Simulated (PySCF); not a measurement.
PySCF input file for Al(F)(Me)2(SH2) (C2H8AlFS), SMILES S.[CH3][Al]([CH3])[F] (of its parts, which are bonded in the computed structure), neutral, multiplicity 1, PBE/def2-TZVP. Geometry: ωB97X-D3(BJ)/def2-SVP. The structure was generated by enumeration; whether it is a known compound was not checked.

```python
import numpy as np
from pyscf import gto, scf, dft, lo
from pyscf.data import radii
from pyscf.prop.polarizability import rks as pol

mol = gto.M(
    atom='''
    Al    0.64015514    0.25492486   -0.00382532
    F     1.16099276   -0.83718829   -1.19235974
    C     1.14061729   -0.18500389    1.83671004
    H     1.09244584   -1.26956858    2.03630566
    H     0.49576847    0.32208982    2.57584922
    H     2.17697354    0.12949463    2.05320251
    C     0.23497075    2.06397306   -0.63174051
    H    -0.42272407    2.61077662    0.06654832
    H    -0.25254316    2.06330713   -1.62210451
    H     1.15624493    2.66443888   -0.73439614
    S    -1.75180203   -0.68036611    0.02443661
    H    -1.87318029   -0.71735983   -1.31764080
    H    -1.36863284   -1.97046442    0.10239952
    ''',
    basis='def2-TZVP',
    charge=0,
    spin=0,
    max_memory=1600,
    verbose=4,
)
mf = dft.RKS(mol, xc='pbe').density_fit(auxbasis='def2-universal-jkfit')
mf.grids.level = 3
mf.conv_tol = 1e-10
mf.max_cycle = 100
mf.kernel()
mf.analyze()

# [left out here: the lines that compute and print the populations, bond orders and multipoles]
```

Program output:

```
[...]
MO #167 energy= 3.08741790263384   occ= 0
MO #168 energy= 3.10750342721081   occ= 0
MO #169 energy= 3.12644088534508   occ= 0
MO #170 energy= 3.13619227762031   occ= 0
MO #171 energy= 3.20739746782139   occ= 0
MO #172 energy= 3.21205069394473   occ= 0
MO #173 energy= 3.23122470021266   occ= 0
MO #174 energy= 3.2369274705931    occ= 0
MO #175 energy= 3.23865742942372   occ= 0
MO #176 energy= 3.24196782909961   occ= 0
MO #177 energy= 3.29068145982857   occ= 0
MO #178 energy= 3.44319517624153   occ= 0
MO #179 energy= 3.45759192473023   occ= 0
MO #180 energy= 3.47833341068334   occ= 0
MO #181 energy= 3.50751298345297   occ= 0
MO #182 energy= 3.51200616398704   occ= 0
MO #183 energy= 3.54107196705043   occ= 0
MO #184 energy= 3.58137479082101   occ= 0
MO #185 energy= 3.59279789229591   occ= 0
MO #186 energy= 3.99508812429642   occ= 0
MO #187 energy= 4.15591594821092   occ= 0
MO #188 energy= 4.159483997808     occ= 0
MO #189 energy= 4.16927160870568   occ= 0
MO #190 energy= 4.18318218032694   occ= 0
MO #191 energy= 4.24987784014859   occ= 0
MO #192 energy= 4.25992823329075   occ= 0
MO #193 energy= 6.77597783054593   occ= 0
MO #194 energy= 6.78999077355341   occ= 0
MO #195 energy= 6.79562584829494   occ= 0
MO #196 energy= 6.79605020244742   occ= 0
MO #197 energy= 6.80158968791766   occ= 0
MO #198 energy= 6.80592668772574   occ= 0
MO #199 energy= 6.80825307069152   occ= 0
MO #200 energy= 8.00491851350387   occ= 0
MO #201 energy= 8.22687127677659   occ= 0
MO #202 energy= 8.25624052514104   occ= 0
MO #203 energy= 8.41180567005099   occ= 0
MO #204 energy= 8.50603296758616   occ= 0
MO #205 energy= 8.58563496208652   occ= 0
MO #206 energy= 8.70286207982832   occ= 0
MO #207 energy= 8.73044676769397   occ= 0
MO #208 energy= 8.75812670197555   occ= 0
MO #209 energy= 9.34158157923084   occ= 0
MO #210 energy= 9.48975480824581   occ= 0
MO #211 energy= 9.57481637692792   occ= 0
MO #212 energy= 18.7532509468349   occ= 0
MO #213 energy= 21.8917135196134   occ= 0
MO #214 energy= 21.9641310914525   occ= 0
MO #215 energy= 56.4509774768967   occ= 0
 ** Mulliken pop on meta-lowdin orthogonal AOs  **
 ** Mulliken pop  **
pop of  0 Al 1s           1.99997
pop of  0 Al 2s           1.99943
pop of  0 Al 3s           0.79759
pop of  0 Al 4s           0.00455
pop of  0 Al 5s           0.00023
pop of  0 Al 2px          1.99966
pop of  0 Al 2py          1.99973
pop of  0 Al 2pz          1.99975
pop of  0 Al 3px          0.33327
pop of  0 Al 3py          0.45349
pop of  0 Al 3pz          0.45787
pop of  0 Al 4px          0.00426
pop of  0 Al 4py          0.00802
pop of  0 Al 4pz          0.00882
pop of  0 Al 5px          0.00038
pop of  0 Al 5py          0.00038
pop of  0 Al 5pz          0.00042
pop of  0 Al 6px          0.00017
pop of  0 Al 6py          0.00033
pop of  0 Al 6pz          0.00037
pop of  0 Al 3dxy         0.00572
pop of  0 Al 3dyz         0.00393
pop of  0 Al 3dz^2        0.00896
pop of  0 Al 3dxz         0.00456
pop of  0 Al 3dx2-y2      0.00570
pop of  0 Al 4dxy         0.00108
pop of  0 Al 4dyz         0.00251
pop of  0 Al 4dz^2        0.00120
pop of  0 Al 4dxz         0.00128
pop of  0 Al 4dx2-y2      0.00107
pop of  0 Al 4f-3         0.00066
pop of  0 Al 4f-2         0.00029
pop of  0 Al 4f-1         0.00041
pop of  0 Al 4f+0         0.00082
pop of  0 Al 4f+1         0.00045
pop of  0 Al 4f+2         0.00027
pop of  0 Al 4f+3         0.00035
pop of  1 F 1s            1.99995
pop of  1 F 2s            1.84317
pop of  1 F 3s            0.00136
pop of  1 F 4s            0.00030
pop of  1 F 5s            0.00004
pop of  1 F 2px           1.90624
pop of  1 F 2py           1.89385
pop of  1 F 2pz           1.89088
pop of  1 F 3px           0.00218
pop of  1 F 3py           0.00234
pop of  1 F 3pz           0.00235
pop of  1 F 4px           0.00011
pop of  1 F 4py           0.00028
pop of  1 F 4pz           0.00032
pop of  1 F 3dxy          0.00070
pop of  1 F 3dyz          0.00190
pop of  1 F 3dz^2         0.00087
pop of  1 F 3dxz          0.00086
pop of  1 F 3dx2-y2       0.00066
pop of  1 F 4dxy          0.00012
pop of  1 F 4dyz          0.00038
pop of  1 F 4dz^2         0.00014
pop of  1 F 4dxz          0.00016
pop of  1 F 4dx2-y2       0.00011
pop of  1 F 4f-3          0.00001
pop of  1 F 4f-2          0.00003
pop of  1 F 4f-1          0.00004
pop of  1 F 4f+0          0.00001
pop of  1 F 4f+1          0.00001
pop of  1 F 4f+2          0.00003
pop of  1 F 4f+3          0.00001
pop of  2 C 1s            1.99985
pop of  2 C 2s            1.09885
pop of  2 C 3s            0.00134
pop of  2 C 4s            0.00310
pop of  2 C 5s            0.00033
pop of  2 C 2px           1.13709
pop of  2 C 2py           1.12569
pop of  2 C 2pz           1.29567
pop of  2 C 3px           0.00130
pop of  2 C 3py           0.00121
pop of  2 C 3pz           0.00262
pop of  2 C 4px           0.00025
pop of  2 C 4py           0.00023
pop of  2 C 4pz           0.00028
pop of  2 C 3dxy          0.00043
pop of  2 C 3dyz          0.00034
pop of  2 C 3dz^2         0.00032
pop of  2 C 3dxz          0.00028
pop of  2 C 3dx2-y2       0.00070
pop of  2 C 4dxy          0.00004
pop of  2 C 4dyz          0.00029
pop of  2 C 4dz^2         0.00022
pop of  2 C 4dxz          0.00029
pop of  2 C 4dx2-y2       0.00029
pop of  2 C 4f-3          0.00064
pop of  2 C 4f-2          0.00004
pop of  2 C 4f-1          0.00028
pop of  2 C 4f+0          0.00035
pop of  2 C 4f+1          0.00036
pop of  2 C 4f+2          0.00002
pop of  2 C 4f+3          0.00012
pop of  3 H 1s            0.87307
pop of  3 H 2s            0.00344
pop of  3 H 3s            0.00206
pop of  3 H 2px           0.00007
pop of  3 H 2py           0.00047
pop of  3 H 2pz           0.00026
pop of  4 H 1s            0.87140
pop of  4 H 2s            0.00301
pop of  4 H 3s            0.00203
pop of  4 H 2px           0.00024
pop of  4 H 2py           0.00018
pop of  4 H 2pz           0.00041
pop of  5 H 1s            0.86440
pop of  5 H 2s            0.00318
pop of  5 H 3s            0.00209
pop of  5 H 2px           0.00041
pop of  5 H 2py           0.00010
pop of  5 H 2pz           0.00030
pop of  6 C 1s            1.99985
pop of  6 C 2s            1.09879
pop of  6 C 3s            0.00134
pop of  6 C 4s            0.00310
pop of  6 C 5s            0.00033
pop of  6 C 2px           1.12697
pop of  6 C 2py           1.29498
pop of  6 C 2pz           1.13655
pop of  6 C 3px           0.00069
pop of  6 C 3py           0.00288
pop of  6 C 3pz           0.00157
pop of  6 C 4px           0.00025
pop of  6 C 4py           0.00029
pop of  6 C 4pz           0.00022
pop of  6 C 3dxy          0.00033
pop of  6 C 3dyz          0.00036
pop of  6 C 3dz^2         0.00048
pop of  6 C 3dxz          0.00068
pop of  6 C 3dx2-y2       0.00022
pop of  6 C 4dxy          0.00043
pop of  6 C 4dyz          0.00024
pop of  6 C 4dz^2         0.00021
pop of  6 C 4dxz          0.00018
pop of  6 C 4dx2-y2       0.00007
pop of  6 C 4f-3          0.00048
pop of  6 C 4f-2          0.00028
pop of  6 C 4f-1          0.00002
pop of  6 C 4f+0          0.00021
pop of  6 C 4f+1          0.00071
pop of  6 C 4f+2          0.00010
pop of  6 C 4f+3          0.00003
pop of  7 H 1s            0.87136
pop of  7 H 2s            0.00300
pop of  7 H 3s            0.00203
pop of  7 H 2px           0.00020
pop of  7 H 2py           0.00034
pop of  7 H 2pz           0.00028
pop of  8 H 1s            0.87293
pop of  8 H 2s            0.00344
pop of  8 H 3s            0.00206
pop of  8 H 2px           0.00012
pop of  8 H 2py           0.00026
pop of  8 H 2pz           0.00042
pop of  9 H 1s            0.86442
pop of  9 H 2s            0.00318
pop of  9 H 3s            0.00209
pop of  9 H 2px           0.00036
pop of  9 H 2py           0.00037
pop of  9 H 2pz           0.00008
pop of  10 S 1s           1.99999
pop of  10 S 2s           1.99961
pop of  10 S 3s           1.66968
pop of  10 S 4s           0.00170
pop of  10 S 5s           0.00020
pop of  10 S 2px          1.99987
pop of  10 S 2py          1.99982
pop of  10 S 2pz          1.99982
pop of  10 S 3px          1.77732
pop of  10 S 3py          1.27067
pop of  10 S 3pz          1.24871
pop of  10 S 4px          0.00163
pop of  10 S 4py          0.00904
pop of  10 S 4pz          0.00880
pop of  10 S 5px          0.00038
pop of  10 S 5py          0.00033
pop of  10 S 5pz          0.00039
pop of  10 S 6px          0.00007
pop of  10 S 6py          0.00021
pop of  10 S 6pz          0.00018
pop of  10 S 3dxy         0.00419
pop of  10 S 3dyz         0.00135
pop of  10 S 3dz^2        0.01253
pop of  10 S 3dxz         0.00256
pop of  10 S 3dx2-y2      0.00769
pop of  10 S 4dxy         0.00014
pop of  10 S 4dyz         0.00007
pop of  10 S 4dz^2        0.00081
pop of  10 S 4dxz         0.00025
pop of  10 S 4dx2-y2      0.00055
pop of  10 S 4f-3         0.00027
pop of  10 S 4f-2         0.00002
pop of  10 S 4f-1         0.00008
pop of  10 S 4f+0         0.00053
pop of  10 S 4f+1         0.00014
pop of  10 S 4f+2         0.00007
pop of  10 S 4f+3         0.00022
pop of  11 H 1s           0.84587
pop of  11 H 2s           0.00840
pop of  11 H 3s           0.00189
pop of  11 H 2px          0.00073
pop of  11 H 2py          0.00028
pop of  11 H 2pz          0.00415
pop of  12 H 1s           0.84627
pop of  12 H 2s           0.00837
pop of  12 H 3s           0.00188
pop of  12 H 2px          0.00110
pop of  12 H 2py          0.00380
pop of  12 H 2pz          0.00026
 [note: PySCF takes these on meta-Lowdin orbitals]
 ** Mulliken atomic charges  **
charge of    0Al =      0.89203
charge of    1F =     -0.54938
charge of    2C =     -0.67282
charge of    3H =      0.12063
charge of    4H =      0.12274
charge of    5H =      0.12951
charge of    6C =     -0.67282
charge of    7H =      0.12278
charge of    8H =      0.12076
charge of    9H =      0.12949
charge of   10S =     -0.01991
charge of   11H =      0.13867
charge of   12H =      0.13830
Dipole moment(X, Y, Z, Debye): -2.90936, -0.76295,  0.40444
Mulliken charges [ 0.556  -0.354  -0.5962  0.1225  0.1281  0.1333 -0.596   0.1281  0.1227
  0.1332 -0.1854  0.2041  0.2036] spin [0. 0. 0. 0. 0. 0. 0. 0. 0. 0. 0. 0. 0.]
lowdin charges [-0.2907 -0.0459 -0.5027  0.1339  0.1351  0.1395 -0.5026  0.135   0.134
  0.1395  0.3662  0.0795  0.0793] spin [0. 0. 0. 0. 0. 0. 0. 0. 0. 0. 0. 0. 0.]
meta_lowdin charges [ 0.892  -0.5494 -0.6728  0.1206  0.1227  0.1295 -0.6728  0.1228  0.1208
  0.1295 -0.0199  0.1387  0.1383] spin [0. 0. 0. 0. 0. 0. 0. 0. 0. 0. 0. 0. 0.]
IAO charges [ 1.0722 -0.5799 -0.8313  0.1484  0.1505  0.1572 -0.8313  0.1506  0.1486
  0.1572 -0.0139  0.136   0.1356] spin [0. 0. 0. 0. 0. 0. 0. 0. 0. 0. 0. 0. 0.]
bond order Al1-F2: Mayer 1.089, Wiberg (Lowdin) 1.626
bond order Al1-C3: Mayer 0.959, Wiberg (Lowdin) 1.151
bond order Al1-H4: Mayer 0.015, Wiberg (Lowdin) 0.109
bond order C3-H4: Mayer 0.948, Wiberg (Lowdin) 0.892
bond order Al1-H5: Mayer 0.021, Wiberg (Lowdin) 0.110
bond order C3-H5: Mayer 0.943, Wiberg (Lowdin) 0.892
bond order Al1-H6: Mayer 0.021, Wiberg (Lowdin) 0.110
bond order C3-H6: Mayer 0.944, Wiberg (Lowdin) 0.887
bond order Al1-C7: Mayer 0.959, Wiberg (Lowdin) 1.151
bond order Al1-H8: Mayer 0.021, Wiberg (Lowdin) 0.110
bond order C7-H8: Mayer 0.943, Wiberg (Lowdin) 0.892
bond order Al1-H9: Mayer 0.015, Wiberg (Lowdin) 0.109
bond order C7-H9: Mayer 0.948, Wiberg (Lowdin) 0.892
bond order Al1-H10: Mayer 0.021, Wiberg (Lowdin) 0.111
bond order C7-H10: Mayer 0.944, Wiberg (Lowdin) 0.887
bond order Al1-S11: Mayer 0.404, Wiberg (Lowdin) 0.804
bond order S11-H12: Mayer 0.942, Wiberg (Lowdin) 1.018
bond order S11-H13: Mayer 0.942, Wiberg (Lowdin) 1.019
dipole / D [-2.9094 -0.7629  0.4044] traceless quadrupole (Buckingham) / D A [[ 2.2432  6.8933  5.1068]
 [ 6.8933  1.1271 -0.872 ]
 [ 5.1068 -0.872  -3.3703]]
ESP charges [ 1.1234 -0.548  -0.8716  0.172   0.1648  0.1667 -0.8549  0.1592  0.1699
  0.1619 -0.2159  0.1854  0.1872]
Isotropic polarizability 73.0802444628
Polarizability anisotropy 3.09953958365
 [note: both in bohr^3. PySCF forms this anisotropy from the diagonal elements alone (xx 74.20, yy 74.02, zz 71.02), so it depends on the orientation; with the off-diagonal ones (xy 4.74, xz 5.38, yz -4.67) the rotationally invariant anisotropy is several times larger]
```

Self-consistency was reached.

Cost: roughly 80 core-seconds.
